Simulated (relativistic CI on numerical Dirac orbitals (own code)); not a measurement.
Radial parameters of Ds102+

Calculated at this level of theory: Dirac-Coulomb-Breit CI, separate exchange-only KLI orbitals for each configuration, model QED, unscaled Slater integrals (own radial code, finite nucleus).

Slater integrals F^k, G^k are unscaled and averaged over j, outside the closed core 1s2; ζ comes from projecting the Hamiltonian with its Breit term on Σ l·s of the shell.

- 2s²2p⁴: F^2(2p,2p) = 2.2115e+06, ζ(2p) = 5.4142e+07 cm⁻¹; <r>(2p) = 0.04009, <r^2>(2p) = 0.002027 (bohr units).
- 2s2p⁵: G^1(2s,2p) = 2.5699e+06, ζ(2p) = 5.4148e+07 cm⁻¹; <r>(2s) = 0.04096, <r^2>(2s) = 0.002061, <r>(2p) = 0.04011, <r^2>(2p) = 0.002029 (bohr units).
- 2s²2p³3s: F^2(2p,2p) = 2.2198e+06, ζ(2p) = 5.4554e+07, G^1(2p,3s) = 276640 cm⁻¹; <r>(2p) = 0.03994, <r^2>(2p) = 0.002013, <r>(3s) = 0.1014, <r^2>(3s) = 0.01193 (bohr units).

Averages of the first 10 configurations, taken without configuration mixing, which lowers the lowest level and can move excited configurations by several eV; other configurations of the list can lie among them:

```
Configuration  Parity  States  Average energy above the lowest level (eV)
       2s²2p⁴    even      15                                      6715.5
        2s2p⁵     odd      12                                     14200.2
          2p⁶    even       1                                     21796.6
     2s²2p³3s     odd      40                                     28323.6
     2s²2p³3p    even     120                                     30498.5
     2s²2p³3d     odd     200                                     32013.9
        2p⁵3s     odd      12                                     43335.4
        2p⁵3p    even      36                                     45482.2
      2s2p⁴3s    even      60                                     35773.4
        2p⁵3d     odd      60                                     47001.6
```

The run behind this needed 1 s on one thread (processor not recorded).
